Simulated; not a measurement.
Reaction: CH5OSi (SMILES OC[SiH2], doublet) → CH5OSi (SMILES O[CH][SiH3], doublet)
Each species at its own B3LYP-D3(BJ)/def2-TZVP minimum, one conformer.

Property: isomerisation energy (electronic), in kcal/mol. Open shells are spin-unrestricted; no spin-orbit coupling. CBS(X,Y): correlation extrapolated as X^-3, Hartree-Fock from the larger set. A bracket is a step between two methods taken in the basis named. The functionals are non-relativistic, so their misses hold any scalar relativity. Double hybrids freeze cores in their MP2 part. 'core' is core correlation in cc-pwCVTZ (1s frozen past Ne), 'X2C' scalar relativity in cc-pVTZ-DK, both at CCSD(T).

CCSD(T)/CBS(cc-pV(T+d)Z,cc-pV(Q+d)Z) + [CCSDT(Q) - CCSD(T)]/cc-pV(D+d)Z + core + X2C gives -0.8 kcal/mol.

Q: How far off this value is PBE/def2-TZVPD, in which direction, and which of these levels come nearer: r2SCAN/def2-TZVPD, PBE0/def2-TZVPD, wB97M-V/def2-TZVPD, B2PLYP/def2-TZVPD, CCSD(T)/CBS(cc-pV(T+d)Z,cc-pV(Q+d)Z) + core + X2C?

A: PBE gives -0.5 kcal/mol, 0.3 kcal/mol above it. Differences of the others: r2SCAN/def2-TZVPD -1.3; PBE0/def2-TZVPD 0.1; wB97M-V/def2-TZVPD -1.8; B2PLYP/def2-TZVPD -1.0; CCSD(T)/CBS(cc-pV(T+d)Z,cc-pV(Q+d)Z) + core + X2C 0.1 kcal/mol. Nearer than PBE: PBE0/def2-TZVPD, CCSD(T)/CBS(cc-pV(T+d)Z,cc-pV(Q+d)Z) + core + X2C.
